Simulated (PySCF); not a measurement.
C2H5Si, charge +1, singlet, geometry from GFN2-xTB (a state made from the parent by changing its charge). Base run: B3LYP/6-31G* run with PySCF.

Input for PySCF:
```python
from pyscf import gto, scf, dft, solvent

mol = gto.M(
    atom='''
C     1.81431391   -0.10925341    0.20764020
Si    0.09143229   -0.00821869    0.00681440
C    -1.75094945    0.10999519   -0.19425732
H     2.27419642   -0.88275580    0.81056288
H     2.48744267    0.58498929   -0.28045650
H    -2.06114927    1.15093978   -0.35085168
H    -2.09419554   -0.47987323   -1.05489504
H    -2.26653306   -0.26268902    0.69994142
''',
    basis='6-31g*',
    charge=1,
    verbose=4,
)

mf = dft.RKS(mol)
mf.xc = 'b3lyp'
mf.kernel()
```

Base: HOMO-LUMO gap (eV) 3.50.

A changed run: ΔE vs base (kcal/mol) -34.81; HOMO-LUMO gap (eV) 3.63.

Question: Name the change that produced these shifts.
(A) model = IEF-PCM; solvent = toluene; vdw_scale = 1.0
(B) model = IEF-PCM; solvent = chloroform
(C) model = C-PCM; solvent = toluene
(D) model = IEF-PCM; solvent = dichloromethane

Answer: C, model = C-PCM; solvent = toluene

The base is the gas phase, so ΔE is the electrostatic part of solvation at a fixed geometry, without cavity and dispersion terms.
